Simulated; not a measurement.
Relaxation of CH7NSi2 (11 atoms, charge 0, multiplicity 1), to a largest force component of 0.02 eV/Å in at most 50 steps.

Theory: RKS PBE-D4/6-31G*.

```xyz
11
Properties=species:S:1:pos:R:3
C -0.642 0.896 -0.113
N 0.738 0.815 -0.511
Si 0.965 -0.868 -0.390
Si -0.575 -0.559 1.091
H 0.910 1.574 0.179
H -1.402 0.803 -0.948
H 0.993 1.162 -1.439
H 0.687 -1.454 -1.692
H 2.386 -1.095 0.138
H -0.278 -0.195 2.516
H -1.870 -1.436 1.009
```

**Question.** Where does it end, and by what steps?

**Answer.** The run converged. After 14 steps the energy has fallen by 2.123 eV; H6 moved furthest, 0.95 Å.

| step | energy less start (eV) | largest force component (eV/Å) | accepted |
| --- | --- | --- | --- |
| 0 | 0.0000 | 5.222 | yes |
| 1 | -1.3181 | 2.932 | yes |
| 2 | -1.7992 | 0.998 | yes |
| 3 | -1.8724 | 0.385 | yes |
| 4 | -1.9294 | 0.498 | yes |
| 5 | -1.9890 | 0.960 | yes |
| 6 | -2.0641 | 0.530 | yes |
| 7 | -1.8718 | 0.745 | no |
| 8 | -2.1022 | 0.441 | yes |
| 9 | -2.1110 | 0.214 | yes |
| 10 | -2.1173 | 0.203 | yes |
| 11 | -2.1208 | 0.172 | yes |
| 12 | -2.1221 | 0.063 | yes |
| 13 | -2.1224 | 0.026 | yes |
| 14 | -2.1225 | 0.012 | yes |

```xyz
11
Properties=species:S:1:pos:R:3
C -0.735 0.721 -0.184
N 0.672 0.864 -0.687
Si 1.086 -0.927 -0.206
Si -0.808 -0.583 1.073
H 1.279 1.593 -0.255
H -1.381 1.580 -0.397
H 0.727 1.024 -1.707
H 1.024 -1.672 -1.510
H 2.558 -0.920 0.167
H -0.583 -0.450 2.577
H -1.928 -1.588 0.967
```

Whether the end is a true minimum wasn't checked by a vibrational analysis.

Time of the run: 25 s on 2 threads of Arm Neoverse V2, with other jobs on the host, peak memory 0.13 GiB.
